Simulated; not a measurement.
Two isomers of C2H4SSi: A = `C#C[SiH2]S`, B = `[SiH3]C#CS`.

Computed with an electronic-structure code on PBE0-D4/def2-TZVP structures; ΔE is electronic, products minus reactants. CCSD(T)/CBS adds triple-zeta CCSD(T) − MP2 to the extrapolated MP2 energy (def2 sets, frozen cores). Functionals use def2-TZVPP. B3LYP here is the variant with VWN-RPA as its local correlation; programs differ in this. One conformer a species, not always the lowest.

A:

```xyz
8

C    -0.2181    0.3671   -2.3206
C    -0.0455    0.3250   -1.1283
Si    0.2126    0.2556    0.6702
S    -0.4850   -1.6670    1.2816
H    -0.3709    0.4040   -3.3752
H    -0.5550    1.3436    1.3236
H     1.6542    0.4299    0.9713
H    -0.1923   -1.4583    2.5774
```

B:

```xyz
8

Si    1.093    1.186   -0.251
C    -0.233   -0.016    0.058
C    -1.107   -0.833    0.262
S    -2.398   -1.856    0.565
H     0.710    2.087   -1.367
H     1.339    1.997    0.968
H     2.329    0.448   -0.612
H    -1.733   -3.012    0.377
```

(1) Which isomer does CCSD(T)/CBS put lower? Give the gap. (Estimate.)

(2) Give E(B) − E(A) in kcal/mol with B3LYP-D4, MP2/def2-TZVPP, CCSD(T)/def2-SVP, B2PLYP, HF/def2-TZVPP, B3LYP, PBE0-D4. (Estimate.)

(3) Does the order hold for the free energy at 298.15 K (harmonic terms from PBE0-D4)? (Estimate.)

Largest T1 diagnostic: 0.013.

Answers

(1) The program gave: A, by 22.7 kcal/mol.

(2) The calculation gave: B3LYP-D4 20.0, MP2/def2-TZVPP 21.7, CCSD(T)/def2-SVP 18.9, B2PLYP 20.4, HF/def2-TZVPP 22.6, B3LYP 19.3, PBE0-D4 20.1. None reverses the order clearly.

(3) The program gave: Yes: G(B) − G(A) = +20.4 kcal/mol, for one conformer each. Modes under 60 cm⁻¹, often nearly free rotors, make the harmonic entropy too high.

At CCSD(T), def2-SVP lies −3.8 kcal/mol from the extrapolated value and def2-TZVPP −1.0 kcal/mol. From PBE to PBE0 (25 % exact exchange), in def2-TZVPP and without D4, E(B) − E(A) moves by +1.5 kcal/mol.

Wall-clock times of runs on species here (8 atoms): CCSD(T)/def2-SVP single point (2 runs), 1.1 to 2.6 s each; PBE0-D4/def2-TZVPP single point (2 runs), 1.4 to 3.2 s each; B3LYP-D4/def2-TZVPP single point (2 runs), 1.9 to 6 s each; PBE0-D4/def2-TZVP relaxation (2 runs), 7.5 to 22 s each; CCSD(T)/def2-TZVPP single point (2 runs), 16 to 66 s each; PBE0-D4/def2-TZVP vibrational analysis (2 runs), 60 s to 2 min each. They ran on 2 to 4 threads of Arm Neoverse V1 (where recorded). Some hosts were shared, so the times are rough. The program was a development build.
